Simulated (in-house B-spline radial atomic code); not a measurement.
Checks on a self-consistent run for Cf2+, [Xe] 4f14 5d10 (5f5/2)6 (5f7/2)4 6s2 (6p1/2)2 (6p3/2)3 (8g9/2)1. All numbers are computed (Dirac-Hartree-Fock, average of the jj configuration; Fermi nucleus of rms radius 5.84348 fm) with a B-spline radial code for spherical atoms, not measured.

```csv
orbital,q,ε (Eh),<1/r>,<r²>,small-component weight
1s1/2,2,-4997.93310,137.732,0.000218053,0.14777
2s1/2,2,-964.71331,35.3555,0.00317492,0.035305
2p1/2,2,-931.49048,35.3195,0.00215819,0.03549
2p3/2,4,-737.76744,24.5177,0.00331307,0.029186
3s1/2,2,-252.38297,12.7711,0.0205708,0.012244
3p1/2,2,-237.22081,12.6749,0.0183793,0.012207
3p3/2,4,-191.41603,9.81922,0.0243915,0.010367
3d3/2,4,-167.91488,9.70154,0.0182057,0.010221
3d5/2,6,-159.01921,9.165,0.0197847,0.0097777
4s1/2,2,-69.04897,5.46651,0.094115,0.0045287
4p1/2,2,-62.02970,5.35749,0.0931944,0.0044311
4p3/2,4,-49.56297,4.40667,0.118395,0.0037681
4d3/2,4,-38.48138,4.22566,0.116021,0.0035397
4d5/2,6,-36.22282,4.03696,0.123809,0.0033746
4f5/2,6,-21.62584,3.78294,0.113405,0.0030134
4f7/2,8,-20.98162,3.70876,0.117346,0.0029398
5s1/2,2,-17.02239,2.43776,0.394977,0.0014972
5p1/2,2,-14.12386,2.32429,0.424524,0.0013964
5p3/2,4,-10.93371,1.97296,0.537498,0.0011582
5d3/2,4,-6.65584,1.74693,0.664472,0.00094198
5d5/2,6,-6.03123,1.67851,0.707457,0.00089051
5f5/2,6,-1.39593,1.18143,1.50199,0.00047279
5f7/2,4,-1.28446,1.14416,1.62253,0.00044786
6s1/2,2,-3.36685,1.01933,1.93794,0.00036349
6p1/2,2,-2.46098,0.921066,2.34126,0.0003047
6p3/2,3,-1.89069,0.763854,3.18849,0.00021929
8g9/2,1,-0.07041,0.0471145,924.696,1.8919e-06
```

Electron-electron repulsion V_ee = 11618.4824 hartree.

(1) What total energy follows from the eigenvalues?

(2) Does the Dirac virial theorem hold?

(3) What diamagnetic shielding (Lamb formula) and susceptibility (Langevin formula) do the radii give?

Results:

(1) The eigenvalues count the repulsion twice, so E = Σqε - V_ee = -21439.019 - 11618.482 = -33057.502 hartree; the run printed -33057.502.

(2) For a point nucleus E = -2c²Σq·w, with w the small-component weight. Here Σq·w = 0.87896 and c = 137.0360, so the ratio E/(-2c²Σq·w) is 1.001388; the finite nucleus accounts for the departure from 1.

(3) σ = (α²/3)Σq<1/r> = 883.975/(3·137.036²) = 15691 ppm, and χ = -0.79199×10⁻⁶·Σq<r²> = -770.7×10⁻⁶ cm³/mol with Σq<r²> = 973.08 bohr². Both are non-relativistic formulas without the paramagnetism of open shells; for so heavy an element the full relativistic shielding is larger by tens of per cent and can be twice as large.

Run time: the calculation behind this took 6.8 s (wall time) on one thread (processor not recorded).
